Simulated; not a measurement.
Isoelectronic series with 8 electrons, all held in the configuration [He] 2s2 2p4, which need not be the ground one along the series. Calculated with a radial shooting solver on a logarithmic mesh with Libxc functionals: Dirac Kohn-Sham, BLYP, spin-unpolarised, spherical densities, finite nucleus; open shells are shared between the two j in proportion to 2j + 1; Fermi nuclear charge, rms radius of each element as measured or else 0.836 A^(1/3) + 0.57 fm. Total energies (hartree) and mean radii <r> (bohr) (* marks an orbital that is empty in some or all of the ions):

ion     E (hartree)   3p1/2*   3s1/2*    2p3/2    2p1/2    2s1/2     1s1/2
Zn22+   -1428.14037   0.5090   0.5304   0.1887   0.1857   0.2166   0.05019
Br27+   -1982.43044   0.4208   0.4413   0.1584   0.1549   0.1818   0.04265
Zr32+   -2632.26511   0.3577   0.3770   0.1364   0.1324   0.1562   0.03699
Rh37+   -3380.44944   0.3102   0.3282   0.1197   0.1152   0.1366   0.03256
Sn42+   -4230.36362   0.2731   0.2899   0.1065   0.1016   0.1209   0.02900
Cs47+    -5186.0401   0.2433   0.2589  0.09595  0.09051   0.1081   0.02606
Nd52+    -6252.2913   0.2187   0.2333  0.08720  0.08125  0.09746   0.02358
Tb57+    -7434.8295   0.1980   0.2117  0.07986  0.07338  0.08838   0.02147
Yb62+    -8740.4382   0.1803   0.1932  0.07360  0.06658  0.08054   0.01963
Re67+   -10177.4574   0.1649   0.1771  0.06820  0.06062  0.07367   0.01801
Hg72+   -11755.6939   0.1514   0.1629  0.06348  0.05532  0.06758   0.01656
At77+   -13487.2582   0.1394   0.1503  0.05933  0.05055  0.06212   0.01526
Th82+   -15386.3539   0.1285   0.1389  0.05565  0.04622  0.05718   0.01408
Am87+   -17471.9966   0.1187   0.1286  0.05235  0.04225  0.05265   0.01299
Fm92+   -19768.1501   0.1097   0.1192  0.04938  0.03855  0.04848   0.01198
Db97+   -22302.9309   0.1013   0.1104  0.04668  0.03508  0.04459   0.01104
Ds102+  -25114.7462  0.09341   0.1022  0.04423  0.03179  0.04094   0.01015
Mc107+  -28255.4752  0.08595  0.09457  0.04198  0.02863  0.03748  0.009299

Time and hardware: 18 timed runs behind this needed 0.04 s of wall time each, on one thread (processor not recorded).
